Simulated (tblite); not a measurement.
C4H4N2Si (charge +1 and doublet state).
SMILES with atom numbers: `[N:1]#[C:2][C+:3]1[CH:4][CH:5]=[N:6][SiH2:7]1` (hydrogens: H8 on C4; H9 on C5; H10, H11 on Si7)

All values are computed: GFN2-xTB (tblite) harmonic vibrations without scaling, gas phase. The method is semi-empirical: single wavenumbers can be off by several per cent or more. Modes of hydrogen on silicon can be 10 to 20 % off. Open shells enter through the occupations alone, without spin polarisation, and single modes of such species can be off by tens of per cent.

Harmonic wavenumbers (cm⁻¹): 123.9, 125.6, 220.8, 327.4, 333.5, 379.5, 388.8, 467.4, 486.0, 555.7, 579.8, 674.3, 705.5, 776.6, 814.2, 886.3, 1000.9, 1052.8, 1152.1, 1224.0, 1543.9, 1582.7, 2268.6, 2370.1, 2394.6, 3003.6, 3066.8.

A = 4560, B = 1772, C = 1298 MHz; mass 108.014 u (most abundant isotopes); point group Cs, symmetry number 1; spin multiplicity 2.

Problem. What is the zero-point energy?

Solution. Half the sum of the wavenumbers: 14253 cm⁻¹ = 40.75 kcal/mol.

Problem. Give the ideal-gas entropy at 400 K and 1 bar in the rigid-rotor, harmonic-oscillator model (classical rotation).

Solution. Translation 41.43, rotation 28.69, vibration 23.66, spin (R ln 2) 1.38: S = 95.2 cal/(mol K).

Problem. And Cp and H(400 K) − H(0)?

Solution. Cp = 35.11 cal/(mol K), of which vibrations give 27.16 (their classical limit is 27 R = 53.7); H(400 K) − H(0) = 8.64 kcal/mol without the zero-point energy, 5.46 from vibrations.

Problem. How do the functions run with temperature in this model?

Solution. 
| T (K) | S (cal/(mol K)) | Cp (cal/(mol K)) | H − H(0) (kcal/mol) | G − H(0) (kcal/mol) | ln q(vib) |
| --- | --- | --- | --- | --- | --- |
| 100 | 63.3 | 13.5 | 0.99 | -5.34 | 0.43 |
| 200 | 75.4 | 22.2 | 2.78 | -12.30 | 1.73 |
| 300 | 85.9 | 29.6 | 5.39 | -20.37 | 3.33 |
| 500 | 103.5 | 39.3 | 12.37 | -39.37 | 6.75 |
| 800 | 123.9 | 47.4 | 25.50 | -73.62 | 11.55 |
| 1000 | 134.9 | 50.8 | 35.34 | -99.52 | 14.43 |

q(vib) and H(0) count from the zero-point level.

Problem. What must be added to the electronic energy to get the Gibbs energy at 400 K and 1 bar?

Solution. ZPE + [H(400 K) − H(0)] − T·S = 40.75 + 8.64 − 38.06 = 11.33 kcal/mol.

Problem. Which modes carry the vibrational entropy at 400 K?

Solution. 123.9 cm⁻¹: 3.61; 125.6 cm⁻¹: 3.58; 220.8 cm⁻¹: 2.50; 327.4 cm⁻¹: 1.77; 333.5 cm⁻¹: 1.74; 379.5 cm⁻¹: 1.52 cal/(mol K); the other 21 give 8.94 together.

Hindered rotation and anharmonicity are outside this model.

The run took 0.32 s on one thread of an Arm Neoverse V1 (shared host). The figure is for the frequency step alone.
